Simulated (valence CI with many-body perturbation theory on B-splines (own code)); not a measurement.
**Sg CII: E2, M1, M2 decay**

Method: relativistic CI+MBPT: three valence electrons over a frozen Dirac-Fock core [He], a basis of 11 s, 11 p, 9 d, 7 f, 5 g, 2 h, 1 i functions for each j, with the one-electron correlation potential Σ1, the two-electron term Σ2, the three-electron term Σ3, Breit, model QED; selected CI, second order for the rest (own B-spline code, finite nucleus).

No measured spectrum was set against this ion. As an estimate, large intervals hold to a few tenths of a per cent, small ones and those within an open d or f shell to about a per cent.

Lines 1 to 41 of 41 in falling wavelength, among levels below 37134 eV, chosen from the decays that carry over 1 % of a level's rate. Wavelengths and rates use the calculated energies. Electric multipoles are in the length gauge, E1 and E2 with the static RPA response of the core. S is in atomic units (e²a₀⁴ for E2 and M2, e²a₀⁶ for E3), for M1 in squared Bohr magnetons. Weak lines are less certain than strong ones. Lines between different terms over intervals too small for the method are left out, as are lines whose strength nearly cancels. The highest levels of a list are the least certain.

Levels are named by their leading jj configuration (3d3/2^4 stands for four electrons in 3d with j = 3/2), which in mixed levels can hold well under half, so a name can repeat and another be missing. Letters in brackets count levels of one name in rising energy.

```tsv
λ vac (Å)	Upper	Lower	Type	A (s⁻¹)	S (a.u.)
1.498	(2s 2p1/2 2p3/2) J=3/2 [a]	(2s 2p1/2^2) J=1/2	M1	2.70e+12	1.35e+00
1.491	(2s 2p1/2 2p3/2) J=5/2	(2s 2p1/2^2) J=1/2	E2	8.44e+10	3.33e-06
1.471	(2s 2p3/2^2) J=5/2	(2s 2p1/2 2p3/2) J=5/2	M1	2.24e+12	1.58e+00
1.469	(2s^2 2p3/2) J=3/2	(2s^2 2p1/2) J=1/2	M1	2.35e+12	1.10e+00
1.469	(2s^2 2p3/2) J=3/2	(2s^2 2p1/2) J=1/2	E2	1.10e+11	2.69e-06
1.464	(2s 2p3/2^2) J=5/2	(2s 2p1/2 2p3/2) J=3/2 [a]	M1	1.72e+12	1.20e+00
1.405	(2s 2p1/2 2p3/2) J=5/2	(2s^2 2p1/2) J=1/2	M2	1.98e+10	5.81e-07
0.6870	(2s 2p1/2 3p1/2) J=1/2 [a]	(2s 2p1/2 2p3/2) J=3/2 [a]	E2	1.79e+13	4.90e-06
0.6852	(2s^2 3p1/2) J=1/2	(2s^2 2p3/2) J=3/2	E2	2.31e+13	6.22e-06
0.6852	(2s^2 3p1/2) J=1/2	(2s^2 2p3/2) J=3/2	M1	2.96e+12	7.06e-02
0.6069	(2s 2p1/2 3p3/2) J=5/2	(2s 2p1/2 2p3/2) J=3/2 [b]	E2	3.53e+12	1.56e-06
0.6029	(2s 2p1/2 3p3/2) J=5/2	(2s 2p1/2 2p3/2) J=5/2	E2	7.67e+12	3.27e-06
0.6028	(2s 2p1/2 3p3/2) J=3/2 [a]	(2s 2p1/2 2p3/2) J=3/2 [a]	E2	1.00e+13	2.85e-06
0.6021	(2s^2 3p3/2) J=3/2	(2s^2 2p3/2) J=3/2	E2	1.38e+13	3.90e-06
0.6018	(2s 2p1/2 3p3/2) J=5/2	(2s 2p1/2 2p3/2) J=3/2 [a]	E2	1.48e+12	6.26e-07
0.4445	(2s 2p1/2 4p3/2) J=5/2	(2s 2p1/2 2p3/2) J=5/2	E2	3.12e+12	2.90e-07
0.4441	(2s^2 4p3/2) J=3/2	(2s^2 2p3/2) J=3/2	E2	5.60e+12	3.45e-07
0.4407	(2s 2p1/2 4f7/2) J=5/2	(2s 2p1/2 2p3/2) J=1/2	E2	4.01e+13	3.57e-06
0.4406	(2s 2p1/2 4f7/2) J=7/2 [b]	(2s 2p1/2 2p3/2) J=3/2 [b]	E2	3.43e+13	4.07e-06
0.4385	(2s 2p1/2 4f7/2) J=7/2 [a]	(2s 2p1/2 2p3/2) J=3/2 [a]	E2	4.67e+13	5.41e-06
0.4385	(2s 2p1/2 4f7/2) J=9/2	(2s 2p1/2 2p3/2) J=5/2	E2	6.31e+13	9.13e-06
0.4380	(2s^2 4f7/2) J=7/2	(2s^2 2p3/2) J=3/2	E2	6.26e+13	7.21e-06
0.4298	(2s 2p1/2 3p3/2) J=3/2 [a]	(2s 2p1/2^2) J=1/2	E2	6.55e+12	3.43e-07
0.4293	(2s 2p1/2 3p3/2) J=5/2	(2s 2p1/2^2) J=1/2	E2	1.35e+13	1.06e-06
0.4271	(2s^2 3p3/2) J=3/2	(2s^2 2p1/2) J=1/2	E2	1.77e+13	8.99e-07
0.4271	(2s^2 3p3/2) J=3/2	(2s^2 2p1/2) J=1/2	M1	1.82e+12	2.10e-02
0.4213	(2s 2p1/2 3d3/2) J=3/2 [a]	(2s^2 2p1/2) J=1/2	E2	3.51e+13	1.66e-06
0.4208	(2s 2p1/2 3d3/2) J=5/2	(2s^2 2p1/2) J=1/2	E2	1.05e+14	7.40e-06
0.4206	(2p1/2^2 3d3/2) J=3/2	(2s 2p1/2^2) J=1/2	E2	1.38e+14	6.48e-06
0.4129	(2s 2p1/2 3d5/2) J=5/2 [b]	(2s^2 2p1/2) J=1/2	E2	1.43e+14	9.18e-06
0.4128	(2p1/2^2 3d5/2) J=5/2	(2s 2p1/2^2) J=1/2	E2	1.38e+14	8.86e-06
0.4127	(2s 2p1/2 3d5/2) J=3/2	(2s^2 2p1/2) J=1/2	E2	1.66e+14	7.12e-06
0.3424	(2s 2p1/2 4p3/2) J=5/2	(2s 2p1/2^2) J=1/2	E2	6.70e+12	1.69e-07
0.3410	(2s^2 4p3/2) J=3/2	(2s^2 2p1/2) J=1/2	E2	8.26e+12	1.36e-07
0.3402	(2s 2p1/2 4f5/2) J=5/2 [a]	(2s 2p1/2^2) J=1/2	E2	2.45e+13	5.99e-07
0.3398	(2s 2p1/2 4f5/2) J=5/2 [b]	(2s 2p1/2^2) J=1/2	E2	3.28e+13	7.96e-07
0.3398	(2s 2p1/2 4f5/2) J=3/2	(2s 2p1/2^2) J=1/2	E2	5.69e+13	9.21e-07
0.3384	(2s^2 4f5/2) J=5/2	(2s^2 2p1/2) J=1/2	E2	4.49e+13	1.07e-06
0.3374	(2s 2p1/2 4d3/2) J=5/2	(2s^2 2p1/2) J=1/2	E2	2.50e+13	5.86e-07
0.3352	(2s 2p1/2 4d5/2) J=5/2 [b]	(2s^2 2p1/2) J=1/2	E2	3.29e+13	7.47e-07
0.3352	(2s 2p1/2 4d5/2) J=3/2	(2s^2 2p1/2) J=1/2	E2	4.72e+13	7.13e-07
```

Time and hardware: the calculation behind this took 2.3 min of wall time on one thread of Intel Xeon Platinum 8375C (Ice Lake). The host was shared, so the time is rough.
